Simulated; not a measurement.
# Nudged elastic band run: Al₁₈SiH₄

The input (input.yaml):

```yaml
crystal:
  lattice:
    - [5.727565, 0.0, 0.0]
    - [4.295674, 7.440325, 0.0]
    - [0.0, 0.0, 17.676537]
  atoms:
    - { symbol: Al, position: [0.1666667, 0.1111111, 0.0565722] }
    - { symbol: Al, position: [0.6666667, 0.1111111, 0.0565722] }
    - { symbol: Al, position: [0.1666667, 0.4444444, 0.0565722] }
    - { symbol: Al, position: [0.6666667, 0.4444444, 0.0565722] }
    - { symbol: Al, position: [0.1666667, 0.7777778, 0.0565722] }
    - { symbol: Al, position: [0.6666667, 0.7777778, 0.0565722] }
    - { symbol: Al, position: [-0.16911047, 0.22514243, 0.1853071] }
    - { symbol: Al, position: [0.33151455, 0.22488289, 0.18526026] }
    - { symbol: Al, position: [-0.16904179, 0.55830109, 0.18517497] }
    - { symbol: Al, position: [0.33099556, 0.55810121, 0.18517045] }
    - { symbol: Al, position: [-0.16860731, 0.89156966, 0.18497839] }
    - { symbol: Al, position: [0.33146918, 0.8913327, 0.18491886] }
    - { symbol: Al, position: [-0.00393353, 0.00514664, 0.31397962] }
    - { symbol: Al, position: [0.49621145, 0.00533416, 0.31395764] }
    - { symbol: Al, position: [-0.0043861, 0.33875701, 0.31391406] }
    - { symbol: Al, position: [0.49615809, 0.33820127, 0.3141192] }
    - { symbol: Al, position: [-0.0037071, 0.67198559, 0.31354208] }
    - { symbol: Al, position: [0.49583927, 0.67195133, 0.31382715] }
    - { symbol: Si, position: [0.34397731, 0.89027019, 0.50372065] }
    - { symbol: H, position: [0.48978679, 0.70257773, 0.47286174] }
    - { symbol: H, position: [0.47783739, 0.99078545, 0.47513108] }
    - { symbol: H, position: [0.05759339, 0.98184908, 0.4765985] }
    - { symbol: H, position: [0.35093838, 0.88487607, 0.58831754] }
basis:
  ecutwfc: 420.0
kpoints:
  mp_grid: { grid: [4, 3, 1] }
hamiltonian:
  xc: lda
  pseudopotentials: { kind: paw, paw: { folder: soft_1 } }
scf:
  occupations: { method: gaussian, width: 0.05 }
  lower_state_search: "off"
neb:
  images: 5
  f_tol: 0.05
  initial_path: idpp
  max_iterations: 49
  spring: 1.0
  constraints: [{ sites: [0, 1, 2, 3, 4, 5] }]
  final_atoms:
    - { symbol: Al, position: [0.16666666, 0.11111111, 0.05657217] }
    - { symbol: Al, position: [0.66666665, 0.11111111, 0.05657217] }
    - { symbol: Al, position: [0.16666664, 0.44444445, 0.05657217] }
    - { symbol: Al, position: [0.66666663, 0.44444445, 0.05657217] }
    - { symbol: Al, position: [0.16666662, 0.77777779, 0.05657217] }
    - { symbol: Al, position: [0.66666661, 0.77777779, 0.05657217] }
    - { symbol: Al, position: [-0.17631979, 0.22452267, 0.18169868] }
    - { symbol: Al, position: [0.3235122, 0.22639339, 0.18544377] }
    - { symbol: Al, position: [-0.17289873, 0.55904712, 0.18581955] }
    - { symbol: Al, position: [0.32329218, 0.55544918, 0.18416332] }
    - { symbol: Al, position: [-0.17362087, 0.89371195, 0.1842325] }
    - { symbol: Al, position: [0.33235217, 0.88862589, 0.18903137] }
    - { symbol: Al, position: [-0.00127485, -0.01650688, 0.31744975] }
    - { symbol: Al, position: [0.47962348, 0.01638851, 0.31802642] }
    - { symbol: Al, position: [-0.00173077, 0.34575239, 0.31605211] }
    - { symbol: Al, position: [0.47586204, 0.34028445, 0.31603429] }
    - { symbol: Al, position: [-0.00140701, 0.66968777, 0.31063129] }
    - { symbol: Al, position: [0.4994887, 0.65372104, 0.31576408] }
    - { symbol: Si, position: [0.5492559, 0.77244882, 0.43894504] }
    - { symbol: H, position: [-0.16698994, 1.22096256, 0.28316576] }
    - { symbol: H, position: [0.51370425, 0.96225488, 0.43674998] }
    - { symbol: H, position: [0.33396391, 0.79443047, 0.49414278] }
    - { symbol: H, position: [0.82016376, 0.66219127, 0.47627415] }
  order_check: true
```

Launched with:

```bash
$ dft run input.yaml --threads 2 --pin off --max-ram 5120MiB --backend cpu --events-out ev --progress --plain --runs-dir out
```

Output, in part (warnings, iteration lines):

```
NEB end point (image 0): max|allowed force component| = 2.827e-2 eV/Å (the criterion of neb.relax_end_points is 1.000e-2)
NEB end point (image 6): max|allowed force component| = 1.512e-2 eV/Å (the criterion of neb.relax_end_points is 1.000e-2)
NEB iter   1: max|band force component| = 2.903e0 eV/Å  barrier→ = 2.7220 eV  barrier← = 1.9591 eV  Δτ_max = 0.2000 Å  (67 SCF iters)
NEB iter   2: max|band force component| = 1.744e0 eV/Å  barrier→ = 1.6592 eV  barrier← = 0.8964 eV  Δτ_max = 0.2000 Å  (42 SCF iters)
NEB iter   3: max|band force component| = 2.239e0 eV/Å  barrier→ = 1.1482 eV  barrier← = 0.3854 eV  Δτ_max = 0.1040 Å  (37 SCF iters)
NEB iter   4: max|band force component| = 6.731e-1 eV/Å  barrier→ = 0.8688 eV  barrier← = 0.1060 eV  Δτ_max = 0.2000 Å  (36 SCF iters)
NEB iter   5: max|band force component| = 1.718e0 eV/Å  barrier→ = 0.9393 eV  barrier← = 0.1764 eV  Δτ_max = 0.1027 Å  (36 SCF iters)
NEB iter   6: max|band force component| = 2.388e-1 eV/Å  barrier→ = 0.7185 eV  barrier← = -0.0443 eV  CI = image 3  Δτ_max = 0.2000 Å  (37 SCF iters)
NEB iter   7: max|band force component| = 2.048e-1 eV/Å  barrier→ = 0.6429 eV  barrier← = -0.1200 eV  CI = image 3  Δτ_max = 0.2000 Å  (36 SCF iters)
NEB iter   8: max|band force component| = 2.430e-1 eV/Å  barrier→ = 0.5912 eV  barrier← = -0.1716 eV  CI = image 3  Δτ_max = 0.2000 Å  (34 SCF iters)
[... lines left out ...]
NEB iter  45: max|band force component| = 9.011e-1 eV/Å  barrier→ = 0.8053 eV  barrier← = 0.0424 eV  CI = image 5  Δτ_max = 0.2000 Å  (33 SCF iters)
NEB iter  46: max|band force component| = 1.112e0 eV/Å  barrier→ = 0.8142 eV  barrier← = 0.0514 eV  CI = image 3  Δτ_max = 0.2000 Å  (35 SCF iters)
```

The calculation hadn't finished when its time ran out. The band force fell under the threshold earlier too, but the program's further tests of the path sent the band on. The band didn't meet its force threshold, so its energies are provisional: the largest band force was still 1.11 eV/Å, and over the last iterations the top moved between 0.81 and 0.85 eV. Neighbouring images lie up to 3.6 Å apart, so the band is torn or far too coarse. Inner images lie below an end point, which means an intermediate or an end that isn't the lowest structure nearby. Limits of this set-up: coarse k mesh, thin slab, slab without dipole correction, no dispersion correction for a molecule that may bind weakly, PAW files made for another functional, a typed lattice constant that wasn't relaxed here.

Final band (atoms are numbered from 1 in the order of the input):

```tsv
image	path coordinate (Å)	energy (eV)	Si19–H20 (Å)	Al18–Si19 (Å)
0	0.00	0.00	1.50	3.73
1	3.58	0.02	1.50	3.60
2	7.17	0.02	1.50	3.49
3	10.75	0.81	1.89	2.63
4	13.06	0.21	3.39	2.44
5	15.41	0.81	4.55	2.47
6	16.27	0.76	4.84	2.48
```

Time of the run: 100 min on 2 threads of Intel(R) Xeon(R) Processor @ 2.50GHz (Skylake/Cascade Lake), on a shared host, peak memory 2.3 GiB.
